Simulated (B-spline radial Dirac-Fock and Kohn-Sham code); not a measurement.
## Elastic and transport cross sections of roentgenium for positrons

The computed values come from a radial atomic solver: relativistic (Dirac) partial waves in the static field of the Dirac-Fock atom, without polarisation or absorption potentials. Below a few hundred eV the neglected polarisation potential matters, most of all at small angles. σ_tr1 and σ_tr2 weight the cross section with 1 − P₁ and 1 − P₂ of cos θ; "backward" is the share scattered beyond 90°.

| energy (eV) | σ (a₀²) | σ_tr1 (a₀²) | σ_tr2 (a₀²) | σ/σ_tr1 | backward (%) |
| --- | --- | --- | --- | --- | --- |
| 258 | 15.3 | 2.99 | 5.04 | 5.11 | 5.7 |
| 272 | 15.1 | 2.89 | 4.88 | 5.21 | 5.6 |
| 340 | 14.1 | 2.48 | 4.24 | 5.69 | 5.0 |
| 440 | 13.0 | 2.06 | 3.58 | 6.31 | 4.4 |
| 603 | 11.8 | 1.63 | 2.88 | 7.20 | 3.7 |
| 1020 | 9.80 | 1.08 | 1.96 | 9.07 | 2.8 |
| 1220 | 9.18 | 0.932 | 1.70 | 9.85 | 2.5 |
| 1420 | ? | ? | ? | ? | ? |
| 3450 | 6.05 | 0.363 | 0.710 | 16.7 | 1.3 |
| 4540 | 5.37 | 0.275 | 0.548 | 19.6 | 1.0 |
| 5150 | 5.08 | 0.241 | 0.485 | 21.1 | 0.94 |
| 6850 | 4.46 | 0.177 | 0.363 | 25.2 | 0.75 |
| 11700 | 3.45 | 0.0969 | 0.205 | 35.6 | 0.49 |
| 65200 | 1.38 | 0.0104 | 0.0247 | 133 | 0.083 |
| 65900 | 1.37 | 0.0103 | 0.0244 | 134 | 0.082 |
| 139000 | 0.928 | 0.00347 | 0.00866 | 268 | 0.031 |

Problem. Fill in the row for 1.42 keV.

Solution. σ = 8.67 a₀², σ_tr1 = 0.820 a₀², σ_tr2 = 1.51 a₀², σ/σ_tr1 = 10.6, backward 2.3 %. The ratio σ/σ_tr1 is roughly the number of elastic collisions that randomise the direction.
